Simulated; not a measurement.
Q: Predict a relaxed structure of FeC4⁺, charge 1, doublet, at PBE-D4/def2-SVP.

A: 
Cartesian coordinates in Å:
```
Fe 0.2005 0.7492 0.7309
C -0.7559 -0.2606 -0.5823
C 1.5791 -0.4745 0.3331
C -1.5071 0.7441 -0.0695
C 0.4833 -0.7582 -0.4122
```
Point group C2v (tolerance 0.1 Å). The metal has 4 neighbours: C 1.91 Å, C 1.89 Å, C 1.89 Å, C 1.91 Å. This is one stationary point.

The charge 1 doublet is spin-contaminated (final ⟨S²⟩ up to 1.04, 0.75 for a pure state). The relaxation made no stability test and no search for a lower SCF solution. No other spin state of charge 1 was run. Another isomer (doublet) lies 0.73 eV lower at PBE0-D4/def2-TZVP; other spin states weren't run for this one.

The PBE-D4/def2-SVP relaxation behind this (5 atoms in its input) took 19 s on 4 threads of Intel Xeon at 2.5 GHz. The host was shared with other jobs. The program was a development build.
